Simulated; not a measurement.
Task: All-electron atom: Db2+ in [Rn] 5f14 6d2 7s1. Calculated with a radial shooting solver on a logarithmic mesh with Libxc functionals: non-relativistic Kohn-Sham, revPBE, spin-unpolarised, spherical densities, point nucleus; relativity is left out, which matters for an element this heavy. Some entries of the table are withheld. Estimate them.

| orbital | occ. | eigenvalue (eV) | <1/r> (bohr^-1) | r(max) (bohr) |
|---|---|---|---|---|
| 1s | 2 | -132206.2 | 104.4 | 0.009558 |
| 2s | 2 | -23564.55 | 24.91 | 0.05153 |
| 2p | 6 | -22900.45 | 24.96 | (1) |
| 3s | 2 | -6211.702 | 9.925 | 0.1381 |
| 3p | 6 | -5877.186 | 9.898 | 0.1290 |
| 3d | 10 | (2) | (3) | 0.1000 |
| 4s | 2 | -1689.266 | (4) | 0.2961 |
| 4p | 6 | -1527.524 | 4.548 | 0.2918 |
| 4d | 10 | -1224.099 | 4.417 | 0.2778 |
| 4f | 14 | -797.9615 | 4.225 | (5) |
| 5s | 2 | -393.7839 | 2.230 | 0.5883 |
| 5p | 6 | -325.7693 | 2.143 | 0.6000 |
| 5d | 10 | -203.6931 | 1.953 | 0.6267 |
| 6s | 2 | -69.4736 | 0.9484 | 1.242 |
| 5f | 14 | -54.0746 | 1.541 | 0.6975 |
| 6p | 6 | (6) | 0.8503 | 1.343 |
| 6d | 2 | -20.7765 | 0.6136 | 1.699 |
| 7s | 1 | -16.4711 | 0.3750 | 3.002 |
| 7p | 0 | -12.3136 | 0.3179 | 3.499 |

Result: 
(1) 2p r(max) (bohr): 0.03981
(2) 3d eigenvalue (eV): -5252.296
(3) 3d <1/r> (bohr^-1): 9.866
(4) 4s <1/r> (bohr^-1): 4.617
(5) 4f r(max) (bohr): 0.2298
(6) 6p eigenvalue (eV): -49.6352

Timing: the calculation behind this took 0.25 s on one thread of Intel Xeon Platinum 8259CL. The host was shared with other jobs.
